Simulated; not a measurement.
Relaxation of ZnH2 (intended: bonds Zn1–H2, Zn1–H3; every atom displaced at random, sigma 0.40 A). Method: PBE0-D3(BJ)/def2-TZVP, unrestricted.

Input:
```yaml
crystal:
  periodic: [false, false, false]
  atoms:
    - { symbol: Zn, position_ang: [-0.0727, -0.0614, -0.1168] }
    - { symbol: H, position_ang: [0.0094, -1.5948, -0.28] }
    - { symbol: H, position_ang: [0.0633, 1.6562, 0.3969] }
basis:
  gaussian: { orbitals: def2-TZVP }
hamiltonian:
  xc: pbe0
  dispersion: d3bj
magnetization:
  spin_polarized: true
  initial_magnetization: 2
relax:
  f_tol: 0.004
  max_steps: 150
  escape_saddle: false
```

Output:

```
[...]
relax step   3: F+E_penalty+E_count = -48440.79201501 eV  Δ(F+E_penalty+E_count) = -4.588e-1 eV  max|allowed force component| = 9.279e-1 eV/Å  Δτ_max = 0.1995 Å  (35 SCF iters, accepted)
these checks for a lower state are left out or cut short: starts, cluster_reference, orbital_swaps, neighbouring_geometries, increment
integrals: 0.01 GiB planned
546 factors; integrals over basis functions are off by at most 6.8e-4 eV
mean field: 0.21 GiB planned
mean field -48441.03083175 eV, -1780.1750485569 hartree, gradient 1.1e-5 eV, S^2 2.014420; 0 other end points of the search recorded, 0 dependent functions left out
the calculation of the forces begins
reference -48441.03086142 eV, -1780.1750496473 hartree; 17, 15 occupied and 43, 45 virtual orbitals, 546 factors
relax step   4: F+E_penalty+E_count = -48441.05754754 eV  Δ(F+E_penalty+E_count) = -2.655e-1 eV  max|allowed force component| = 5.867e-1 eV/Å  Δτ_max = 0.1948 Å  (34 SCF iters, accepted)
these checks for a lower state are left out or cut short: starts, cluster_reference, orbital_swaps, neighbouring_geometries, increment
integrals: 0.01 GiB planned
546 factors; integrals over basis functions are off by at most 8.7e-4 eV
mean field: 0.21 GiB planned
mean field -48441.19781413 eV, -1780.1811850461 hartree, gradient 2.2e-5 eV, S^2 2.011892; 0 other end points of the search recorded, 0 dependent functions left out
the calculation of the forces begins
reference -48441.19784380 eV, -1780.1811861364 hartree; 17, 15 occupied and 43, 45 virtual orbitals, 546 factors
relax step   5: F+E_penalty+E_count = -48441.22492414 eV  Δ(F+E_penalty+E_count) = -1.674e-1 eV  max|allowed force component| = 5.180e-1 eV/Å  Δτ_max = 0.1949 Å  (33 SCF iters, accepted)
these checks for a lower state are left out or cut short: starts, cluster_reference, orbital_swaps, neighbouring_geometries, increment
integrals: 0.01 GiB planned
546 factors; integrals over basis functions are off by at most 8.2e-4 eV
mean field: 0.21 GiB planned
mean field evaluation 64: about -48441.2164 eV, gradient 1.8e0 eV
mean field -48441.28271232 eV, -1780.1843049971 hartree, gradient 2.4e-5 eV, S^2 2.010860; 0 other end points of the search recorded, 0 dependent functions left out
the calculation of the forces begins
reference -48441.28274148 eV, -1780.1843060688 hartree; 17, 15 occupied and 43, 45 virtual orbitals, 546 factors
relax step   6: F+E_penalty+E_count = -48441.30977439 eV  Δ(F+E_penalty+E_count) = -8.485e-2 eV  max|allowed force component| = 3.644e-1 eV/Å  Δτ_max = 0.1949 Å  (32 SCF iters, accepted)
these checks for a lower state are left out or cut short: starts, cluster_reference, orbital_swaps, neighbouring_geometries, increment
integrals: 0.01 GiB planned
546 factors; integrals over basis functions are off by at most 6.1e-4 eV
mean field: 0.21 GiB planned
mean field -48441.32959681 eV, -1780.1860279701 hartree, gradient 2.3e-5 eV, S^2 2.010798; 0 other end points of the search recorded, 0 dependent functions left out
the calculation of the forces begins
reference -48441.32962529 eV, -1780.1860290168 hartree; 17, 15 occupied and 43, 45 virtual orbitals, 546 factors
relax step   7: F+E_penalty+E_count = -48441.35663517 eV  Δ(F+E_penalty+E_count) = -4.686e-2 eV  max|allowed force component| = 2.263e-1 eV/Å  Δτ_max = 0.1974 Å  (32 SCF iters, accepted)
these checks for a lower state are left out or cut short: starts, cluster_reference, orbital_swaps, neighbouring_geometries, increment
integrals: 0.01 GiB planned
546 factors; integrals over basis functions are off by at most 5.1e-4 eV
mean field: 0.21 GiB planned
mean field -48441.37387907 eV, -1780.1876553133 hartree, gradient 1.8e-5 eV, S^2 2.011590; 0 other end points of the search recorded, 0 dependent functions left out
the calculation of the forces begins
reference -48441.37390708 eV, -1780.1876563427 hartree; 17, 15 occupied and 43, 45 virtual orbitals, 546 factors
relax step   8: F+E_penalty+E_count = -48441.40042777 eV  Δ(F+E_penalty+E_count) = -4.379e-2 eV  max|allowed force component| = 2.536e-1 eV/Å  Δτ_max = 0.1940 Å  (33 SCF iters, accepted)
these checks for a lower state are left out or cut short: starts, cluster_reference, orbital_swaps, neighbouring_geometries, increment
integrals: 0.01 GiB planned
546 factors; integrals over basis functions are off by at most 7.8e-4 eV
mean field: 0.21 GiB planned
mean field -48441.47077211 eV, -1780.1912160667 hartree, gradient 1.4e-5 eV, S^2 2.011819; 0 other end points of the search recorded, 0 dependent functions left out
the calculation of the forces begins
reference -48441.47080042 eV, -1780.1912171071 hartree; 17, 15 occupied and 43, 45 virtual orbitals, 546 factors
relax step   9: F+E_penalty+E_count = -48441.49343446 eV  Δ(F+E_penalty+E_count) = -9.301e-2 eV  max|allowed force component| = 3.645e-1 eV/Å  Δτ_max = 0.1931 Å  (33 SCF iters, accepted)
these checks for a lower state are left out or cut short: starts, cluster_reference, orbital_swaps, neighbouring_geometries, increment
integrals: 0.01 GiB planned
546 factors; integrals over basis functions are off by at most 2.0e-3 eV
mean field: 0.21 GiB planned
mean field evaluation 96: about -48441.4234 eV, gradient 3.1e0 eV
mean field -48441.59392260 eV, -1780.1957417638 hartree, gradient 1.9e-5 eV, S^2 2.009122; 0 other end points of the search recorded, 0 dependent functions left out
the calculation of the forces begins
reference -48441.59395195 eV, -1780.1957428426 hartree; 17, 15 occupied and 43, 45 virtual orbitals, 546 factors
relax step  10: F+E_penalty+E_count = -48441.61173709 eV  Δ(F+E_penalty+E_count) = -1.183e-1 eV  max|allowed force component| = 3.087e-1 eV/Å  Δτ_max = 0.1947 Å  (33 SCF iters, accepted)
these checks for a lower state are left out or cut short: starts, cluster_reference, orbital_swaps, neighbouring_geometries, increment
integrals: 0.01 GiB planned
546 factors; integrals over basis functions are off by at most 9.1e-4 eV
mean field: 0.21 GiB planned
mean field -48441.61383866 eV, -1780.1964736655 hartree, gradient 9.9e-6 eV, S^2 2.010343; 0 other end points of the search recorded, 0 dependent functions left out
the calculation of the forces begins
reference -48441.61386833 eV, -1780.1964747559 hartree; 17, 15 occupied and 43, 45 virtual orbitals, 546 factors
relax step  11: F+E_penalty+E_count = -48441.63105594 eV  Δ(F+E_penalty+E_count) = -1.932e-2 eV  max|allowed force component| = 2.423e-1 eV/Å  Δτ_max = 0.1099 Å  (34 SCF iters, accepted)
these checks for a lower state are left out or cut short: starts, cluster_reference, orbital_swaps, neighbouring_geometries, increment
integrals: 0.01 GiB planned
546 factors; integrals over basis functions are off by at most 1.4e-3 eV
mean field: 0.21 GiB planned
mean field -48441.62677194 eV, -1780.1969489547 hartree, gradient 1.5e-5 eV, S^2 2.009782; 0 other end points of the search recorded, 0 dependent functions left out
the calculation of the forces begins
reference -48441.62680144 eV, -1780.1969500388 hartree; 17, 15 occupied and 43, 45 virtual orbitals, 546 factors
relax step  12: F+E_penalty+E_count = -48441.64402361 eV  Δ(F+E_penalty+E_count) = -1.297e-2 eV  max|allowed force component| = 1.960e-2 eV/Å  Δτ_max = 0.0658 Å  (34 SCF iters, accepted)
these checks for a lower state are left out or cut short: starts, cluster_reference, orbital_swaps, neighbouring_geometries, increment
integrals: 0.01 GiB planned
546 factors; integrals over basis functions are off by at most 1.3e-3 eV
mean field: 0.21 GiB planned
mean field -48441.62695463 eV, -1780.1969556684 hartree, gradient 1.1e-5 eV, S^2 2.009992; 0 other end points of the search recorded, 0 dependent functions left out
the calculation of the forces begins
reference -48441.62698411 eV, -1780.1969567520 hartree; 17, 15 occupied and 43, 45 virtual orbitals, 546 factors
relax step  13: F+E_penalty+E_count = -48441.64421634 eV  Δ(F+E_penalty+E_count) = -1.927e-4 eV  max|allowed force component| = 1.699e-3 eV/Å  Δτ_max = 0.0101 Å  (27 SCF iters, accepted)
integrals: 0.01 GiB planned
546 factors; integrals over basis functions are off by at most 1.3e-3 eV
mean field: 0.21 GiB planned
mean field evaluation 128: about -48441.6270 eV, gradient 1.1e-5 eV
mean field -48441.62695463 eV, -1780.1969556684 hartree, gradient 1.1e-5 eV, S^2 2.009992; 1 other end points of the search recorded, 0 dependent functions left out
the calculation of the forces begins
reference -48441.62698411 eV, -1780.1969567520 hartree; 17, 15 occupied and 43, 45 virtual orbitals, 546 factors
Total energy: -48441.64424582 eV, -1780.1975911082 hartree
Atom 0 at    -0.557554    -0.005349    -0.810262 Å, force     0.000476     0.000018     0.000694 eV/Å
Atom 1 at     0.356109    -0.864776     0.357693 Å, force    -0.000080    -0.001699    -0.000429 eV/Å
Atom 2 at     0.201445     0.870125     0.452669 Å, force    -0.000396     0.001681    -0.000265 eV/Å
Dipole moment:    -0.024065    -0.000232    -0.034974 e Å
```

Vibrations at the relaxed geometry, end of the output:

```
reference -48441.62698144 eV, -1780.1969566538 hartree; 17, 15 occupied and 43, 45 virtual orbitals, 546 factors
these checks for a lower state are left out or cut short: stability, starts, cluster_reference, orbital_swaps, neighbouring_geometries, increment
integrals: 0.01 GiB planned
546 factors; integrals over basis functions are off by at most 3.1e-4 eV
mean field: 0.21 GiB planned
mean field -48441.62695163 eV, -1780.1969555582 hartree, gradient 1.7e-6 eV, S^2 2.009968; 0 other end points of the search recorded, 0 dependent functions left out
the calculation of the forces begins
reference -48441.62698110 eV, -1780.1969566415 hartree; 17, 15 occupied and 43, 45 virtual orbitals, 546 factors
Total energy: -48441.64424583 eV, -1780.1975911083 hartree
Atom 0 at    -0.557554    -0.005349    -0.810261 Å, force     0.000468     0.000004     0.000681 eV/Å
Atom 1 at     0.356109    -0.864776     0.357693 Å, force    -0.000084    -0.001683    -0.000432 eV/Å
Atom 2 at     0.201445     0.870125     0.452669 Å, force    -0.000384     0.001678    -0.000248 eV/Å
Dipole moment:    -0.024066    -0.000231    -0.034975 e Å
Vibrations: 607.27 1060.61 1224.32 cm⁻¹, zero-point energy 0.179294 eV
```

Outcome: the intended bonds are there; minimum. The multiplicity was held at 3; other spin states were not compared, and one may lie lower. <S²> = 2.01. Bonds are judged by distance (1.2 times the sum of covalent radii, 1.32 for bridging hydrogen, 1.5 where pieces are held stiffly; atoms across a flat four-ring of two O, N, S or halogen bridges, and doubly bridged s-block atoms, are not joined).
